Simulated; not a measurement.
Results of a calculation; reference values are marked as such.
Kinetic energies: the exact non-interacting value of the Kohn-Sham orbitals and orbital-free approximations, in hartree. Species: Xe [Xe]; Mn [Ar] 3d5 4s2; Rh4+ [Kr] 4d5; Ra [Rn] 7s2. Code: a radial shooting solver on a logarithmic mesh with Libxc functionals. Model: non-relativistic Kohn-Sham, exchange-only PBE, spin-polarised, spherical densities, point nucleus. Every spin shell is full or empty, so the densities are truly spherical. Functionals are evaluated on that one density, not self-consistently.

functional           Xe       Mn     Rh4+       Ra
exact           7231.32  1149.72  4681.71  23092.7
Thomas-Fermi     6856.2   1073.5   4426.3    22063
von Weizsacker   2930.0   606.15   2018.1   7916.2
TF + vW          9786.2   1679.6   6444.4    29979
TF + vW/9        7181.7   1140.8   4650.5    22942
TF + vW/5        7442.2   1194.7   4829.9    23646
APBEK            7238.8   1150.7   4688.4    23107
revAPBEK         7251.1   1153.8   4697.3    23137
Perdew 92        7182.4   1141.0   4650.9    22944
Thakkar          7187.2   1145.2   4657.5    22910
Pearson          7165.7   1134.4   4637.6    22909
LKT              8577.1   1442.1   5620.3    26640
PG1              8286.9   1382.8   5420.9    25856
DePristo-Kress   7222.9   1148.6   4678.8    23050
Ernzerhof        7200.9   1146.0   4664.6    22988

Time and hardware: 4 timed runs behind this needed 0.11 to 0.21 s of wall time each, on one thread (processor not recorded).
